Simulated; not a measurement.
Task: Calculated with a radial shooting solver on a logarithmic mesh with Libxc functionals: scalar-relativistic Kohn-Sham, LB94 model potential, spin-polarised, spherical densities, finite nucleus; open shells are filled with parallel spins first (spin-orbit coupling, left out, can overturn this in heavy ions); Fermi nuclear charge, rms radius of each element as measured or else 0.836 A^(1/3) + 0.57 fm. Response by self-consistent Sternheimer equations with the Hartree and adiabatic LDA kernel, the relativistic mass of each level held fixed and spin-orbit coupling left out. For heavy and open-shell atoms this level of theory can miss by tens of per cent. Rank F2+, Tb, Lu+, At3+, Ir, As+, Ru, Pd+ (NIST ground configurations) by static dipole polarisability, largest first.

Result: Tb 119.4, Lu+ 47.58, Ru 44.43, Ir 37.62, As+ 15.55, At3+ 10.70, Pd+ 10.63, F2+ 1.235 bohr^3.

Time and hardware: 8 timed runs behind this took 0.45 to 3.5 s of wall time each (median 2.7 s), on one thread (processor not recorded).
